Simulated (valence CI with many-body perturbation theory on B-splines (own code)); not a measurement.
The numbers below are computed, except where a source is named.
## Sb¹¹⁺: what the settings do

Level of theory: configuration interaction combined with many-body perturbation theory (CI+MBPT): four valence electrons over a frozen Dirac-Fock core [Kr], radial functions for each j: 6 s, 6 p, 5 d, 5 f, 1 g, with the one-electron correlation potential Σ1, the two-electron term Σ2, the three-electron term Σ3, Breit, model QED; selected CI, second order for the rest, scaled by the run's own slope (own B-spline code, finite nucleus).

No measured spectrum was set against this ion. As an estimate, terms of the open shell hold to 2 to 4 % of their energy, and close levels can change places. Only levels of the ground parity were solved; by the run's estimate the other parity begins above the list, which can be wrong where configurations are misplaced.

The reference run has the lowest level 4d⁴ ⁵D_0 and an ionisation energy of 239.632 eV. Its largest variational space holds 9978 state functions.

Names give the largest LS component (configuration and term), which can be under half, so a name can repeat, a term be missing and a line seem to break the LS rules; names also repeat where a configuration has a term twice. Letters in brackets count levels of one name in rising energy.

Changed runs:
A. QED terms on → off
B. scale of Σ1 1 → 0; scale of Σ2 1 → 0; three-electron term on → off
C. logarithmic knot step 0.27 → 0.2
D. cutoff of virtual states (hartree) 5202 → 37.5 (bad on purpose)

Excitation energies of the reference run in cm⁻¹, and shifts in cm⁻¹:

| Level | Reference | A | B | C | D |
| --- | --- | --- | --- | --- | --- |
| 4d⁴ ⁵D_1 | 3831 | -22 | -285 | +0.1 | -22 |
| 4d⁴ ⁵D_2 | 8065 | -39 | -460 | +0.1 | -38 |
| 4d⁴ ⁵D_3 | 12052 | -50 | -543 | +0.2 | -48 |
| 4d⁴ ⁵D_4 | 15633 | -54 | -540 | +0.2 | -53 |
| 4d⁴ ³P_0 | 29514 | -25 | -489 | +0.1 | -43 |
| 4d⁴ ³H_4 | 31144 | -27 | +3156 | +0.2 | -3.8 |
| 4d⁴ ³H_5 | 37465 | -49 | +3275 | +0.3 | -21 |
| 4d⁴ ³G_3 | 37469 | -35 | +2494 | +0.3 | -21 |
| 4d⁴ ³P_1 | 39230 | -49 | -686 | +0.3 | -64 |
| 4d⁴ ³F_2 | 39752 | -37 | +1173 | +0.3 | -38 |
| 4d⁴ ³H_6 | 40764 | -55 | +3448 | +0.3 | -23 |
| 4d⁴ ³G_4 [a] | 44134 | -65 |  | +0.4 | -49 |
| Ionisation energy (eV) | 239.632 | -0.015 | -3.647 | +0.002 | -0.254 |

A blank means that the level has no clear partner in that run.

Time and hardware: 5 timed runs behind this took 37 to 64 s of wall time each (median 49 s), on one thread of Arm Neoverse V1. The hosts were shared, so the times are rough.
